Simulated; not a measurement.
Rn2+, configuration [Hg] 6p4.

All-electron calculation, Dirac Kohn-Sham, PBEsol, spin-unpolarised, spherical densities, point nucleus; open shells are shared between the two j in proportion to 2j + 1. Program: a radial shooting solver on a logarithmic mesh with Libxc functionals.

Energy parts (eV):
part                       energy
total                  -642570.84
kinetic                 762734.52
electron-nucleus      -1637014.45
Hartree                 243072.78
exchange-correlation    -11363.67

Orbitals (lengths in bohr, moments of r in powers of bohr; <r^-3> diverges for s and p1/2):
1s1/2: occ. 2; eigenvalue (eV) -98442.95; <r^2> 0.0003150; <r> 0.01503; small-component weight 1.09e-01
2s1/2: occ. 2; eigenvalue (eV) -17924.69; <r^2> 0.004694; <r> 0.06250; small-component weight 2.54e-02
2p1/2: occ. 2; eigenvalue (eV) -17243.41; <r^2> 0.003278; <r> 0.05103; small-component weight 2.55e-02
2p3/2: occ. 4; eigenvalue (eV) -14493.13; <r^-3> 27690; <r^2> 0.004453; <r> 0.06046; small-component weight 2.21e-02
3s1/2: occ. 2; eigenvalue (eV) -4410.017; <r^2> 0.03038; <r> 0.1625; small-component weight 8.61e-03
3p1/2: occ. 2; eigenvalue (eV) -4101.812; <r^2> 0.02748; <r> 0.1533; small-component weight 8.56e-03
3p3/2: occ. 4; eigenvalue (eV) -3479.792; <r^-3> 6670; <r^2> 0.03372; <r> 0.1704; small-component weight 7.56e-03
3d3/2: occ. 4; eigenvalue (eV) -2980.938; <r^-3> 1178; <r^2> 0.02554; <r> 0.1475; small-component weight 7.45e-03
3d5/2: occ. 6; eigenvalue (eV) -2850.732; <r^-3> 940.2; <r^2> 0.02722; <r> 0.1527; small-component weight 7.20e-03
4s1/2: occ. 2; eigenvalue (eV) -1065.962; <r^2> 0.1436; <r> 0.3565; small-component weight 3.03e-03
4p1/2: occ. 2; eigenvalue (eV) -930.3348; <r^2> 0.1446; <r> 0.3563; small-component weight 2.93e-03
4p3/2: occ. 4; eigenvalue (eV) -773.8814; <r^-3> 1689; <r^2> 0.1743; <r> 0.3917; small-component weight 2.55e-03
4d3/2: occ. 4; eigenvalue (eV) -554.8443; <r^-3> 274.6; <r^2> 0.1778; <r> 0.3925; small-component weight 2.34e-03
4d5/2: occ. 6; eigenvalue (eV) -525.7076; <r^-3> 213.7; <r^2> 0.1876; <r> 0.4035; small-component weight 2.25e-03
4f5/2: occ. 6; eigenvalue (eV) -239.6892; <r^-3> 49.66; <r^2> 0.1937; <r> 0.4044; small-component weight 1.90e-03
4f7/2: occ. 8; eigenvalue (eV) -232.6471; <r^-3> 46.84; <r^2> 0.1992; <r> 0.4102; small-component weight 1.86e-03
5s1/2: occ. 2; eigenvalue (eV) -220.7256; <r^2> 0.6621; <r> 0.7692; small-component weight 8.86e-04
5p1/2: occ. 2; eigenvalue (eV) -171.5782; <r^2> 0.7399; <r> 0.8110; small-component weight 7.96e-04
5p3/2: occ. 4; eigenvalue (eV) -138.7623; <r^-3> 350.9; <r^2> 0.9013; <r> 0.8952; small-component weight 6.71e-04
5d3/2: occ. 4; eigenvalue (eV) -68.4397; <r^-3> 42.85; <r^2> 1.272; <r> 1.055; small-component weight 4.84e-04
5d5/2: occ. 6; eigenvalue (eV) -63.9881; <r^-3> 32.73; <r^2> 1.356; <r> 1.089; small-component weight 4.57e-04
6s1/2: occ. 2; eigenvalue (eV) -40.4585; <r^2> 3.655; <r> 1.808; small-component weight 1.81e-04
6p1/2: occ. 1.33333; eigenvalue (eV) -28.2307; <r^2> 4.830; <r> 2.073; small-component weight 1.36e-04
6p3/2: occ. 2.66667; eigenvalue (eV) -23.8100; <r^-3> 46.32; <r^2> 6.008; <r> 2.313; small-component weight 1.09e-04

The highest occupied level is 6p3/2 at -23.810 eV. Summed over all electrons, <r^2> = 55.82 bohr^2, which gives a Langevin (diamagnetic) susceptibility term of -44.2 x 10^-6 cm^3/mol.

Time and hardware: the calculation behind this took 0.26 s on one thread (processor not recorded).
